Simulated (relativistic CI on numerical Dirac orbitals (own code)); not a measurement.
## Judd-Ofelt analysis for Es3+

These numbers are calculated, not measured: Dirac-Coulomb-Breit CI, KLI orbitals optimised for each configuration, a model potential for QED, valence Slater integrals scaled by 0.7 (own radial code, finite nucleus).

Configuration 5f10 alone, in intermediate coupling. Take Ω₂ = 6.92, Ω₄ = 2.15, Ω₆ = 4.55 (10⁻²⁰ cm²) and refractive index n = 1.99 as given. A_ED = 64π⁴e²ν³ n(n² + 2)²/[27h(2J + 1)] Σ Ω_λ |U^λ|², in Gaussian units with ν in cm⁻¹, and A_MD is n³ times the free-ion magnetic-dipole rate; a dash marks a rate that is forbidden or under 2 % of the level's free-ion decay.

Emitting level 3F_4 at 16014 cm⁻¹ (radiative decay alone: multiphonon quenching in a host is left out, and the level can lie too high or too low):

```csv
To,ν (cm⁻¹),U² squared,U⁴ squared,U⁶ squared,Free-ion A(M1) (s⁻¹)
5I_8,16014,0.0000,0.5643,0.4282,-
3G_5,6524,0.7226,0.0053,0.4730,0.0183
5I_7,5085,0.0000,0.0531,0.0018,-
3D_2,4665,0.1400,0.5776,0.1143,-
3H_6,3534,0.0904,0.0470,0.0639,-
```

Problem. Give the rates, branching ratios and the radiative lifetime.

Solution. The rates are:

| To | λ (nm) | A_ED (s⁻¹) | A_MD (s⁻¹) | β (%) |
| --- | --- | --- | --- | --- |
| 5I_8 | 624 | 8200 | 0 | 84.8 |
| 3G_5 | 1533 | 1260 | 0.144 | 13.0 |
| 5I_7 | 1967 | 10.2 | 0 | 0.1 |
| 3D_2 | 2144 | 175 | 0 | 1.8 |
| 3H_6 | 2829 | 28.4 | 0 | 0.3 |

τ_rad = 1.03e-04 s. Computed level positions enter as ν³, so measured ones would change the rates. For the strongest line (624 nm) and an assumed effective width Δλ = 12 nm (300 cm⁻¹), the Füchtbauer-Ladenburg formula σ = λ⁴A/(8πcn²Δλ) gives a peak emission cross-section of 3.6 × 10⁻²⁰ cm². The line to 3G_5 has a large U² element and is therefore hypersensitive to the surroundings through Ω₂.

The run behind this needed 0.19 s (wall time) on one thread (processor not recorded).
